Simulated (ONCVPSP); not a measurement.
## Pseudopotential generation for P (Z = 15): ONCV, PBEsol, scalar-relativistic.

ONCVPSP 4.0.1 input, shortened (lines: element, Z, core and valence counts, functional; n l f; lmax; l rc ep ncon nbas qcut; lloc lpopt rc5 dvloc0; l nproj debl; icmod fcfact rcfact), PBEsol, scalar-relativistic:

```
  P 15.00    3    2  -116133      upf
    1    0    2.00
    2    0    2.00
    2    1    6.00
    3    0    2.00
    3    1    3.00
    1
    0    1.20    0.00    4    8    7.00
    1    1.25    0.00    4    7    6.40
    4    5    1.20    1.00
    0    3    2.00
    1    2    2.80
    2    0.60    0.80
```

(1) Is a potential produced?

Answers

(1) No. ONCVPSP 4.0.1 stopped with "optimize: ERROR ps0norm > uunorm, code will stop": the continuity conditions at rc already need more norm inside rc than the all-electron wave has, so norm conservation cannot be met. It happened in the s channel.

Run time: the ONCVPSP run behind this lasted 0.42 s of wall time on one thread (processor not recorded).
